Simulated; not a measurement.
```yaml
crystal:
  periodic: [false, false, false]
  atoms:
    - {symbol: C, position_ang: [-0.545076, 0.302655, -1.236332]}
    - {symbol: Si, position_ang: [1.162572, 0.457672, -0.437378]}
    - {symbol: C, position_ang: [0.624274, -0.286172, 1.216510]}
    - {symbol: Ge, position_ang: [-1.202676, -0.487553, 0.463306]}
    - {symbol: H, position_ang: [-0.605617, -0.372505, -2.090194]}
    - {symbol: H, position_ang: [-1.027434, 1.243540, -1.502098]}
    - {symbol: H, position_ang: [1.637721, 1.865574, -0.326070]}
    - {symbol: H, position_ang: [2.215001, -0.337967, -1.129967]}
    - {symbol: H, position_ang: [0.677611, 0.384810, 2.074122]}
    - {symbol: H, position_ang: [1.098363, -1.230775, 1.484010]}
    - {symbol: H, position_ang: [-1.679765, -1.946551, 0.340583]}
    - {symbol: H, position_ang: [-2.277972, 0.352171, 1.177410]}
basis:
  gaussian: {orbitals: pcseg-2}
hamiltonian: {xc: {name: HF}}
correlation: {method: mp2, frozen_orbitals: {C: 0}}
output: {forces: true}
```

```sh
$ dft run in.yaml --threads 4 --pin off --events-out ev --progress --plain --max-ram 10444MiB
```

Output, abridged:

```
Functional definition: HF
Error: "frozen_orbitals" has no count for Si
```

(1) What is wrong with this run?

Results:

(1) Frozen orbitals are typed for one element alone, and the program wants a count for each. The program refused the input.
